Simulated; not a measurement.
Species: Sg. Configuration: [Hg] 5f14 6p5.5 6d4 7s2 7d0.5 (fractional occupations, a model configuration). Method: Dirac Kohn-Sham, PBE, spin-unpolarised, spherical densities, finite nucleus; open shells fill j = l - 1/2 first; Fermi nuclear charge, rms radius 5.97 fm (estimated from 0.836 A^(1/3) + 0.57 fm); computed with a radial shooting solver on a logarithmic mesh with Libxc functionals.

Normalised radial functions P(r) = r R(r) (large component), r in bohr:

r           6d5/2
0.001702   0.0000
0.002458   0.0001
0.003552   0.0003
0.005132   0.0008
0.007356   0.0022
0.01063    0.0056
0.01536    0.0138
0.02219    0.0317
0.0318     0.0644
0.04595    0.1133
0.06639    0.1533
0.09592    0.1215
0.1386    -0.0320
0.1986    -0.1976
0.287     -0.1259
0.4147     0.1956
0.5992     0.2976
0.8588    -0.0687
1.241     -0.5424
1.793     -0.7149
2.59      -0.5786
3.743     -0.3244
5.364     -0.1250
7.751     -0.0281
11.2      -0.0033
16.18     -0.0002
23.19     0.0000
33.51     0.0000
48.41     0.0000

6d5/2 (empty): eigenvalue -5.911 eV, 3 radial nodes at r = 0.130, 0.336, 0.817 bohr, <r> = 2.33 bohr, 90 % of the charge inside 3.65 bohr.

The run behind this took 0.15 s of wall time on one thread (processor not recorded).
